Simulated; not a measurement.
Results of a calculation; reference values are marked as such.
The table gives one normalised radial function P(r) = r R(r) (large component) of Fm0.375+ in [Hg] 5f12 6p(1/2: 2, 3/2: 3.625) 7s2 (r in bohr). Code: a radial shooting solver on a logarithmic mesh with Libxc functionals. Model: Dirac Kohn-Sham, PBE, spin-unpolarised, spherical densities, point nucleus; open shells fill j = l - 1/2 first.

r           P
0.001307   0.0000
0.001533   0.0000
0.0018     0.0000
0.002112   0.0000
0.002478   0.0000
0.002885   0.0000
0.003386   0.0000
0.003973   0.0000
0.004662   0.0000
0.005471   0.0000
0.006421   0.0000
0.007535   0.0001
0.008842   0.0001
0.01038    0.0002
0.01218    0.0004
0.01429    0.0007
0.01677    0.0013
0.01968    0.0022
0.02309    0.0038
0.0271     0.0066
0.0318     0.0111
0.03732    0.0184
0.0438     0.0300
0.05139    0.0478
0.06031    0.0742
0.07078    0.1119
0.0824     0.1603
0.09669    0.2253
0.1135     0.3029
0.1332     0.3869
0.1563     0.4649
0.1834     0.5190
0.2152     0.5273
0.2525     0.4690
0.2963     0.3312
0.3478     0.1159
0.4081    -0.1562
0.4789    -0.4478
0.562     -0.7121
0.6595    -0.9055
0.774     -1.0020
0.9083    -1.0011
1.066     -0.9226
1.251     -0.7955
1.468     -0.6479
1.723     -0.5017
2.021     -0.3708
2.353     -0.2673
2.762     -0.1819
3.241     -0.1186
3.803     -0.0736
4.463     -0.0429
5.237     -0.0231
6.146     -0.0114
7.212     -0.0050
8.464     -0.0019
9.932     -0.0006
11.66     -0.0002

Which n and l does it have? It may be an empty orbital.

Answer. n = 5, l = 3: the number of nodes gives n - l - 1 = 1, the rise at small r points to l (this Dirac orbital starts as r^gamma with gamma = sqrt((l + 1)^2 - (Z/c)^2) = 3.93; the j = 7/2 orbital of l + 1 starts with the same power, but with a smaller coefficient, and then steepens), and the extent must fit the shell. The curve is that of 5f7/2; the two j differ most near the nucleus, where j = l - 1/2 has the larger amplitude, and in heavy atoms j = l - 1/2 is also the more compact. 5f7/2: eigenvalue -7.691 eV, 1 radial node at r = 0.373 bohr, <r> = 1.14 bohr, 90 % of the charge inside 1.85 bohr.

The calculation behind this took 0.22 s of wall time on one thread of Arm Neoverse V2. The host was shared with other jobs, which can slow a run.
